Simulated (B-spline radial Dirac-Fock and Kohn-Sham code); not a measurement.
Compton profile of Ra¹⁶⁺

System: Ra¹⁶⁺, configuration 1s2 2s2 2p6 3s2 3p6 3d10 4s2 4p6 4d10 4f14 5s2 5p6 5d4.

The computed values come from a B-spline atomic structure program: the impulse approximation on relativistic Hartree-Fock (Dirac-Fock) wave functions, averaged over the configuration. pz is in atomic units of momentum; subshell profiles are per electron, for a selection of subshells; open shells are spread over both j values by their weights.

```
 pz   J total  J 1s1/2   J 3p3/2   J 5s1/2   J 5d5/2
  0     4.989  0.00796    0.0401     0.249     0.145
0.3     4.972  0.00796    0.0401     0.242     0.145
0.4     4.958  0.00796    0.0401     0.236     0.145
0.5     4.940  0.00796    0.0401     0.229     0.145
0.6     4.918  0.00796    0.0401     0.220     0.145
0.8     4.861  0.00796    0.0401     0.201     0.144
  1     4.785  0.00796    0.0401     0.178     0.144
1.2     4.690  0.00795    0.0401     0.154     0.143
1.4     4.576  0.00795    0.0401     0.130     0.141
1.6     4.445  0.00795    0.0401     0.107     0.138
1.8     4.298  0.00795    0.0400    0.0870     0.133
  2     4.140  0.00795    0.0400    0.0699     0.127
2.5     3.723  0.00794    0.0399    0.0415     0.104
  3     3.329  0.00794    0.0397    0.0300    0.0761
  4     2.744  0.00792    0.0390    0.0274    0.0296
  5     2.365  0.00790    0.0377    0.0225    0.0106
  7     1.721  0.00784    0.0332   0.00662   0.00712
 10     1.011  0.00772    0.0228   0.00333   0.00325
 15    0.5012  0.00743   0.00798   0.00107  0.000516
 20    0.2843  0.00706   0.00252  0.000320  0.000460
 30    0.1130  0.00613   0.00168  0.000195  0.000167
 40   0.05395  0.00511   0.00117  4.28e-05  3.99e-05
 60   0.01761  0.00327  0.000287  9.63e-06  2.75e-06
100  0.004030  0.00120  1.93e-05  5.13e-06    < 1e-6
```

J(0) = 4.989. The 5p3/2 subshell gives the largest part, 14 %.

Mean momentum ⟨p⟩ by subshell (a.u.): 1s1/2 102, 2s1/2 36.5, 2p1/2 47.5, 2p3/2 39.2, 3s1/2 18.2, 3p1/2 21.7, 3p3/2 19.2, 3d3/2 23.1, 3d5/2 22.3, 4s1/2 9.66, 4p1/2 10.9, 4p3/2 9.86, 4d3/2 11.0, 4d5/2 10.7, 4f5/2 11.6, 4f7/2 11.5, 5s1/2 4.89, 5p1/2 5.29, 5p3/2 4.89, 5d3/2 5.12, 5d5/2 5.01.
